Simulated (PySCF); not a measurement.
**Fine-structure interval of Pa⁴⁺ by level of theory**

Pa⁴⁺ [Rn] 5f1 [5f5/2^1, M_J = 5/2] → Pa⁴⁺ [Rn] 5f1 [5f7/2^1, M_J = 7/2], as a difference of total energies. Computed with PySCF 2.14 in dyall-v2z, with the two-component X2C-1e Hamiltonian. Correlated levels: [Kr] 4d10 4f14 frozen; the 180 highest virtual spinors dropped. "Screened" scales the spin-orbit matrix elements by Boettger's factors to mimic the two-electron term; Breit and QED terms are absent.

```tsv
method	fine-structure interval (cm⁻¹)
GHF (screened spin-orbit)	5989.9
GMP2 (screened spin-orbit)	6415.4
GHF (bare spin-orbit)	9092.3
```
